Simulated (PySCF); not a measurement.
B(F)2(OAc) (C2H3BF2O2), SMILES CC(=O)OB(F)F. Atoms are numbered in the order given.

```xyz
10

B      0.7202     0.2339     0.9612
F      0.3205    -0.7820     1.6986
F      1.5415     1.1251     1.4854
O      0.3847     0.3742    -0.3608
C     -0.7496    -0.1638    -0.9257
C     -0.5994    -0.2957    -2.4143
O     -1.7124    -0.4403    -0.2755
H     -1.5300    -0.6810    -2.8468
H      0.2368    -0.9752    -2.6390
H     -0.3507     0.6850    -2.8463
```
Charge 0, spin multiplicity 1.

Geometry: ωB97X-D3(BJ)/def2-SVP. The values are those of a single conformer.

These are PySCF with PBE/def2-TZVP values and carry that method's errors.

ESP charges are fitted to the potential on shells at 1.4 to 2.0 van der Waals radii. Atomic charges (e):

```tsv
atom	Mulliken	meta-Löwdin	IAO	ESP fit	Löwdin
B1	0.48	0.72	0.81	0.81	-1.07
F2	…	-0.26	-0.29	-0.28	0.38
F3	…	-0.27	-0.30	-0.27	0.37
O4	…	-0.37	-0.40	-0.51	0.42
C5	0.25	0.51	0.52	0.82	-0.46
C6	-0.35	-0.39	-0.49	-0.72	-0.26
O7	-0.22	-0.38	-0.39	-0.48	0.18
H8	…	0.15	0.18	0.20	0.14
H9	…	0.15	0.18	0.21	0.15
H10	…	0.15	0.18	0.22	0.15
```

### Question
Some entries are withheld; supply them. (An estimate is asked for; the answer gives what the named calculation found.)

### Answer

- F2, Mulliken: -0.18
- F3, Mulliken: -0.18
- O4, Mulliken: -0.22
- H8, Mulliken: 0.14
- H9, Mulliken: 0.14
- H10, Mulliken: 0.15

Computed Mayer and Wiberg (Löwdin basis) orders of the bonds:
```csv
bond,Mayer,Wiberg
B1–F2,1.29,2.13
B1–F3,1.27,2.13
B1–O4,1.18,1.74
O4–C5,1.03,1.46
C5–C6,1.02,1.27
C5–O7,2.13,2.72
C6–H8,0.97,0.89
C6–H9,0.94,0.88
C6–H10,0.94,0.88
```
